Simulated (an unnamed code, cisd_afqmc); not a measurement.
System: N2H3, charge 0, doublet. N2H3 (SMILES [NH]N, doublet).
wB97X-D3(BJ)/def2-SVP geometry:
```
N
H 1 1.0157
H 1 1.0194 2 114.10
N 1 1.3408 2 114.31 3 145.20
H 4 1.0284 1 105.44 2 -168.28
```
Charge 0, spin multiplicity 2.

Total energies in cc-pVTZ, 13 correlated electrons, 2 frozen orbitals. Open shells are spin-unrestricted; no spin-orbit coupling. Correlated methods leave the cores frozen. No relativity. AFQMC/CISD: phaseless, guided by CISD from CCSD amplitudes; bars are statistical, one sigma. Outlying blocks are dropped, and bars are widened where a walk drifts. Over all cases where full CI ran beside it in this data, AFQMC minus full CI had a median of +0.1 mEh and passed +0.4 mEh in a tenth of the cases.

```csv
method,program,energy (Eh),minus AFQMC/CISD (mEh)
HF,unnamed code,-110.62022,438.1 ± 0.4
MP2,unnamed code,-111.02076,37.5 ± 0.4
CCSD,unnamed code,-111.04173,16.6 ± 0.4
CCSD(T),unnamed code,-111.05757,0.7 ± 0.4
AFQMC/CISD,cisd_afqmc,-111.0583 ± 0.0004,0.0
```

The unnamed code is an electronic-structure program.
